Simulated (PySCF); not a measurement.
All values below come from B3LYP-D3(BJ)/def2-TZVP // PBE0-D3(BJ)/def2-SVP run with PySCF. All species are isolated molecules in the gas phase. One relaxed conformer stands for a flexible species; it need not be the lowest. B3LYP has the VWN-RPA correlation part, as in Gaussian. Excitations are Tamm–Dancoff values on a coarser integration grid. The basis has no diffuse functions, so Rydberg states are missing or too high.

Reference species: [Ga(CH3)3(NH3)] (neutral, multiplicity 1).

```json
{
 "S1–T1 gap (TDA)": "0.08 eV",
 "HOMO–LUMO gap": "6.12 eV"
}
```

Changed species: [Ga(CH3)3(CH3OH)] (adduct with CH3OH; the reference has adduct with NH3).

Predict the effect on the S1–T1 gap (TDA) and HOMO–LUMO gap.

the S1–T1 gap (TDA) rises by 0.03 eV, to 0.11 eV; the HOMO–LUMO gap rises by 0.32 eV, to 6.44 eV.
